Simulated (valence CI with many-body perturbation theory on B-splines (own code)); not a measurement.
Results of a calculation; reference values are marked as such.
# Sensitivity of CI+MBPT for Mo²⁸⁺

Level of theory: configuration interaction combined with many-body perturbation theory (CI+MBPT): four valence electrons over a frozen Dirac-Fock core [Ne], radial functions for each j: 6 s, 6 p, 5 d, 3 f, 1 g, with the one-electron correlation potential Σ1, the two-electron term Σ2, the three-electron term Σ3, Breit, model QED; selected CI, second order for the rest, scaled by the run's own slope (own B-spline code, finite nucleus).

No measured spectrum was set against this ion. As an estimate, large intervals hold to a few tenths of a per cent, small ones and those within an open d or f shell to about a per cent.

The reference run has the lowest level (3s^2 3p1/2^2) J=0 and an ionisation energy of 1535.54 eV. Its largest variational space holds 10000 state functions.

Levels are named by their leading jj configuration (3d3/2^4 stands for four electrons in 3d with j = 3/2), which in mixed levels can hold well under half, so a name can repeat and another be missing. Letters in brackets count levels of one name in rising energy.

Changed runs:
A. scale of Σ1 1 → 0; scale of Σ2 1 → 0; three-electron term on → off
B. natural orbitals for correlation on → off
C. cutoff of virtual states (hartree) 3528 → 57000; highest l with Σ1, explicit Σ2 and valence Breit (higher l get mean screening factors) 3 → 2
D. closed core [Ne] → [Ne] 3s1 (bad on purpose)

Excitation energies of the reference run in cm⁻¹, and shifts in cm⁻¹:

```
                     Level  Reference      A      B        C
    (3s^2 3p1/2 3p3/2) J=1     161621   -762   -360     +1.5
    (3s^2 3p1/2 3p3/2) J=2     197037   -528   +139     +8.6
        (3s^2 3p3/2^2) J=2     385459  -1100    +59      +20
        (3s^2 3p3/2^2) J=0     469268   -399   +823      +43
    (3s 3p1/2^2 3p3/2) J=2     698276   -723  -1348     +7.2
    (3s 3p1/2^2 3p3/2) J=1     819835   +744    -81      +32
    (3s 3p1/2 3p3/2^2) J=2     869168   -659   -790      +26
    (3s 3p1/2 3p3/2^2) J=3     921517   -549   -531      +29
(3s^2 3p1/2 3d3/2) J=2 [a]     979844   +905   -130      +69
    (3s 3p1/2 3p3/2^2) J=0     999397   +375   +141      +45
(3s 3p1/2 3p3/2^2) J=1 [a]    1018740   +739    +34      +44
(3s^2 3p1/2 3d3/2) J=2 [b]    1068460  +1794   +415      +82
    Ionisation energy (eV)    1535.54  -0.64  -0.23  +0.0017
```

Run D: It gave no result: the perturbation theory needs a core of closed shells. The program said: "the core must hold closed shells only".

Run times: 3 of the runs behind this needed 12 to 14 s of wall time each, on one thread of Intel Xeon Platinum 8488C (Sapphire Rapids). The hosts were shared with other jobs, which can slow a run.
